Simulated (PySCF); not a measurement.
Finite-field polarisability of C⁺ (carbon, charge +1)

[He] 2s2 2p1, 2P determinant. Computed with PySCF 2.14 in dyall-acv3z (15s9p4d2f, 76 functions), with no relativity, point nucleus. Frozen: 1s2. Energy changes in a uniform field (μhartree):

```csv
axis,F (au),HF,MP2,CCSD,CCSD(T)
x,0.0056,-100.053,-89.007,-88.703,-88.738
x,0.0112,-400.196,-356.245,-354.880,-355.014
y,0.0057,-99.921,-94.470,-91.318,-91.299
y,0.0114,-399.744,-377.975,-365.381,-365.306
```

By symmetry the remaining axis equals x.

Question: Derive α along x at CCSD(T) from the two fields.

Answer: With ΔE = −αF²/2 − γF⁴/24, α = −(16 ΔE(F) − ΔE(2F))/(6F²) = 5.659 bohr³.

Question: And the mean polarisability at each level?

Answer: The components xx, yy, zz at CCSD(T) are 5.659, 5.620, 5.659, the third axis being equal by symmetry to one of the two computed. Means: HF 6.304, MP2 5.722, CCSD 5.645, CCSD(T) 5.646 bohr³.
